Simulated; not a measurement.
`FC(F)(F)[SeH]` and `F[SiH](Cl)C(F)(F)F` differ in one atom or group.

PBE0-D4/def2-TZVP geometries, multiplicity 1. Each molecule was computed in one conformer, which needn't be the lowest.

Scalar relativity is left out up to krypton.

```csv
property,`FC(F)(F)[SeH]`
HOMO energy (B3LYP/def2-TZVPP) / eV,-7.43
LUMO energy (PBE0/def2-TZVPP) / eV,-0.82
size of the dipole moment (PBE/def2-TZVPP) / D,1.17
LUMO energy (B3LYP/def2-TZVPP) / eV,-1.11
size of the dipole moment (ωB97M-V/def2-TZVPP) / D,1.41
HOMO energy (PBE0/def2-TZVPP) / eV,-7.66
```

(1) Give the same properties after the change, and the shifts. (Best estimate.)

## Answers

(1) Computed: 
```json
{"property": "HOMO energy (B3LYP/def2-TZVPP) / eV", "`F[SiH](Cl)C(F)(F)F`": "-9.38", "shift": "-1.95"}
{"property": "LUMO energy (PBE0/def2-TZVPP) / eV", "`F[SiH](Cl)C(F)(F)F`": "-0.31", "shift": "0.51"}
{"property": "size of the dipole moment (PBE/def2-TZVPP) / D", "`F[SiH](Cl)C(F)(F)F`": "1.41", "shift": "0.24"}
{"property": "LUMO energy (B3LYP/def2-TZVPP) / eV", "`F[SiH](Cl)C(F)(F)F`": "-0.53", "shift": "0.58"}
{"property": "size of the dipole moment (ωB97M-V/def2-TZVPP) / D", "`F[SiH](Cl)C(F)(F)F`": "1.63", "shift": "0.22"}
{"property": "HOMO energy (PBE0/def2-TZVPP) / eV", "`F[SiH](Cl)C(F)(F)F`": "-9.60", "shift": "-1.94"}
```

With PBE0 the HOMO falls by 1.94 eV and the LUMO rises by 0.51 eV, so the gap widens by about 2.45 eV. PBE moves the HOMO by -1.67 eV and ωB97M-V by -1.94 eV. The zero-point energy changes by 15.8 kJ/mol with +6 modes. Dipoles are sizes alone; their direction can turn.

B3LYP here is the variant with VWN-RPA as its local correlation; programs differ in this.

Spin–orbit coupling is left out; it splits and shifts lone-pair levels of the heavy atoms by tenths of an eV.

Positive LUMOs are unbound, so they and the gaps depend on the basis.

Wall times of runs on species here (6 to 8 atoms): PBE0-D4/def2-TZVPP single point (2 runs), 4.1 to 6.5 s each; B97M-V/def2-TZVPP single point (2 runs), 6.5 to 9 s each; wB97M-V/def2-TZVPP single point (2 runs), 7 to 14 s each; PBE0-D4/def2-TZVP relaxation (2 runs), 12 to 44 s each; PBE0-D4/def2-TZVP vibrational analysis (2 runs), 55 s to 2.7 min each. They ran on 4 threads of Arm Neoverse V2 (where recorded). Some hosts were shared, and the program was a development build.
